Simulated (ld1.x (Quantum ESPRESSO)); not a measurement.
lanthanum: TM pseudisation with PBE, scalar-relativistic reference atom.

```
Element                 : La (Z = 57)
Generator               : ld1.x (Quantum ESPRESSO) 7.5
Type                    : norm-conserving Troullier–Martins (Kleinman–Bylander form)
Functional              : PBE
Relativity              : scalar-relativistic
Frozen core             : [Kr]
Valence charge          : 21
Reference configuration : 4d10 4f0 5s2 5p6 5d1 6s2 6p0
Partial waves           : 5s (bound): rc 2.45 bohr; 5p (bound): rc 2.85 bohr; 4d (bound): rc 0.90 bohr; 4f (bound, empty): rc 1.65 bohr
Local potential         : all-electron potential smoothed inside 1.70 bohr (lloc = -1)
Core correction         : none
```

Occupied shells without a wave of their own: 5d, 6s. They enter only through the test configuration that unscreens the potential.

All-electron outer shells of the reference configuration (PBE, scalar-relativistic, ld1.x):

| shell | level (eV) | outermost node (bohr) | outermost maximum (bohr) |
| --- | --- | --- | --- |
| 4s | -266.46 | 0.34 | 0.61 |
| 4p | -200.00 | 0.34 | 0.63 |
| 4d | -103.85 | 0.32 | 0.68 |
| 5s | -38.92 | 0.77 | 1.41 |
| 5p | -22.40 | 0.83 | 1.58 |
| 4f | -4.35 | – | 0.75 |
| 6s | -3.68 | 1.86 | 3.84 |
| 5d | -3.09 | 0.95 | 2.21 |
| 6p | -1.35 | 2.21 | 4.93 |

(1) Is a potential produced?

Answers

(1) No. ld1.x (Quantum ESPRESSO) 7.5 stopped with "run_pseudo: Errors in PS-KS equation": the pseudo-atom solver did not find the valence states with the expected number of nodes, which is the usual sign of a ghost state. Before that it printed "Warning: n=2, l=0 expected 1 nodes, found 2".

Run time: the run behind this lasted 1.2 s of wall time on one thread (processor not recorded).
